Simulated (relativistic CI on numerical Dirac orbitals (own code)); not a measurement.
**Pa⁴⁺: 5d photoemission**

Computed with this model: Dirac-Coulomb-Breit CI, separate exchange-only KLI orbitals for each configuration, QED by a radiative potential, valence Slater integrals scaled by 0.9, multiplet model of photoemission in the sudden approximation; configurations [Rn] 5f → [Xe] 4f14 5d9 5f 6s2 6p6; 300 K; Lorentzian 0.8 eV and Gaussian 0.6 eV FWHM. Energies are those of the free ion, without screening or charge transfer. The energies are binding energies and can lie tens of eV above those of solids. S is read from ⟨S²⟩ = S(S + 1).

Field parameters in Wybourne normalisation; cubic f-shell fields have B⁴₄ = √(5/14) B⁴₀ and B⁶₄ = −√(7/2) B⁶₀. The field is a parameter set, without covalency.

Computed curve for Oh, B40 = -6720, B60 = 1400 cm⁻¹, scaled to 100 at the maximum (points under 2 are left out and the grid is thinned):

```csv
Energy (eV),Intensity
131.8,2.1
132.3,2.7
132.8,3.7
133.3,5.7
133.8,10.8
134.3,18.3
134.8,26.6
135.3,28.4
135.8,40.1
136.3,81.0
136.8,98.5
137.3,91.4
137.8,98.3
138.3,64.2
138.8,31.8
139.3,22.0
139.8,17.2
140.3,14.1
140.8,16.1
141.3,11.7
141.9,8.1
142.4,9.5
142.9,16.1
143.4,39.1
143.9,70.3
144.4,53.3
144.9,40.1
145.4,31.6
145.9,32.6
146.4,37.5
146.9,28.1
147.4,12.4
147.9,5.9
148.4,3.7
148.9,2.6
159.4,2.3
159.9,6.2
160.4,10.6
160.9,6.1
161.4,2.3
```

The ground state has S = 0.50, and the centroid lies at 140.58 eV.
